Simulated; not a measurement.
Reaction (redistribution): `CO[SiH](C#N)OC` + `N[SiH]([SiH3])Cl` → `CO[SiH2]C#N` + `CO[Si](N)([SiH3])Cl`

Program: an electronic-structure code. Geometries: PBE0-D4/def2-TZVP. ΔE: electronic, gas phase. CBS: MP2 limit from def2 TZ/QZ plus the TZ coupled-cluster correction, frozen cores. Functionals use def2-TZVPP. B3LYP here is the variant with VWN-RPA as its local correlation; programs differ in this. One conformer a species, not always the lowest.

`CO[SiH](C#N)OC`:

```xyz
14

C     2.218   -1.456    0.318
O     0.817   -1.281    0.365
Si    0.044    0.133    0.283
C     0.544    1.007   -1.287
N     0.859    1.562   -2.246
O    -1.534   -0.198    0.221
C    -2.566    0.752    0.045
H     2.632   -1.083   -0.624
H     2.423   -2.524    0.392
H     2.711   -0.946    1.151
H     0.400    1.056    1.385
H    -3.516    0.218    0.061
H    -2.467    1.267   -0.915
H    -2.566    1.494    0.850
```

`N[SiH]([SiH3])Cl`:

```xyz
10

N    -0.166    1.617    0.742
Si    0.718    0.202    0.388
Si   -0.685   -1.353   -0.646
Cl    2.323    0.487   -0.910
H    -0.757    2.039    0.044
H     0.216    2.314    1.363
H     1.327   -0.261    1.658
H     0.103   -2.519   -1.122
H    -1.344   -0.704   -1.812
H    -1.736   -1.822    0.297
```

`CO[SiH2]C#N`:

Cartesian coordinates in Å:
```
C 0.556 0.206 1.459
O 0.918 0.482 0.119
Si 0.241 -0.225 -1.177
C -1.588 0.110 -1.171
N -2.722 0.315 -1.134
H 0.691 -0.854 1.696
H 1.202 0.796 2.108
H -0.485 0.483 1.649
H 0.818 0.387 -2.387
H 0.369 -1.701 -1.163
```

`CO[Si](N)([SiH3])Cl`:

Cartesian coordinates in Å:
```
C -1.972 1.191 0.523
O -0.604 0.850 0.637
Si 0.088 -0.461 -0.039
N -0.219 -0.539 -1.715
Si 2.320 -0.371 0.632
Cl -0.774 -2.200 0.686
H -2.089 2.229 0.839
H -2.581 0.553 1.169
H -2.323 1.089 -0.508
H -0.465 -1.408 -2.158
H 0.175 0.126 -2.359
H 3.019 -1.601 0.172
H 2.435 -0.267 2.110
H 2.987 0.808 0.011
```

```
             level  ΔE (kcal/mol)  difference from CCSD(T)/CBS
            PBE-D4           -1.2                         -0.3
         r2SCAN-D4           -0.7                          0.2
           ωB97X-V           -1.0                         -0.1
            B2PLYP           -0.7                          0.2
             B3LYP           -0.3                          0.6
SCS-MP2/def2-TZVPP           -0.9                          0.0
     HF/def2-QZVPP            0.7                          1.6
SCS-MP2/def2-QZVPP           -0.8                          0.1
     MP2/CBS(def2)           -1.2                         -0.3
    CCSD/CBS(def2)           -0.7                          0.2
       CCSD(T)/CBS           -0.9                            0
```

Largest T1 diagnostic among the species: 0.012.

The D4 term adds −0.9 kcal/mol with B3LYP and −0.5 kcal/mol with PBE0; it sums over pairs of atoms, weighted by their polarisabilities, and B3LYP, whose exchange is more repulsive, gets the larger term. In def2-TZVPP, CCSD(T) changes the Hartree–Fock value by −1.4 kcal/mol (the triples alone add −0.3 kcal/mol) and MP2 changes it by −1.7 kcal/mol.

CCSD(T)/CBS has its own doubt, a few kJ/mol and more with outer-core shells, so smaller differences from it don't rank the levels.

Wall-clock times of runs on species here (10 to 14 atoms): PBE-D4/def2-TZVPP single point (4 runs), 2.1 to 4.1 s each on 2 to 4 threads, plus one NVIDIA H100 GPU for 2 of the runs; PBE0-D4/def2-TZVPP single point (4 runs), 1.8 to 5.5 s each on 2 to 4 threads, plus one NVIDIA H100 GPU for 2 of the runs; wB97X-V/def2-TZVPP single point (4 runs), 2.7 to 14 s each on 2 to 4 threads, plus one NVIDIA H100 GPU for 2 of the runs; MP2/def2-QZVPP single point (4 runs), 3.6 to 33 s each on 2 to 4 threads, plus one NVIDIA H100 GPU for 2 of the runs; CCSD(T)/def2-TZVPP single point (4 runs), 7 s to 2.7 min each on 2 to 4 threads, plus one NVIDIA H100 GPU for 2 of the runs; PBE0-D4/def2-TZVP vibrational analysis (2 runs), 3.2 to 3.4 min each on 2 to 4 threads. They ran on AMD EPYC 7R13 or Arm Neoverse N1 (where recorded). Some hosts and some GPUs were shared with other jobs. The program was a development build.
